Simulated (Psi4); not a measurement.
The Psi4 input:
```
memory 2 GB

molecule mol {
-1 1
C     1.478516    0.680608   -0.016308
C    -0.042451    0.783498    0.002695
S    -0.840178   -0.838090    0.008016
H    -0.360887    1.341652    0.896628
H    -0.382751    1.346578   -0.880024
H     1.949448    1.670861   -0.019357
H     1.821177    0.130413    0.859526
H     1.799483    0.135301   -0.903345
}

set {
  basis sto-3g
  reference rks
}

energy('wb97x')
print_variables()
```

### Question
Give the total energy at the level WB97X/STO-3G (Psi4 1.11).

### Answer
-471.8611 Eh

### Question
What is the nuclear repulsion energy at this geometry, which is the same for every functional and basis?

### Answer
98.1913 Eh

### Question
Give the number of basis functions at the level WB97X/STO-3G.

### Answer
24

The highest occupied orbital of this anion lies at +0.20 Eh here: the minimal basis has no diffuse functions and describes the extra electron poorly. The total energy also depends strongly on the basis, but mostly because a minimal basis describes the core and valence shells of all the atoms crudely.
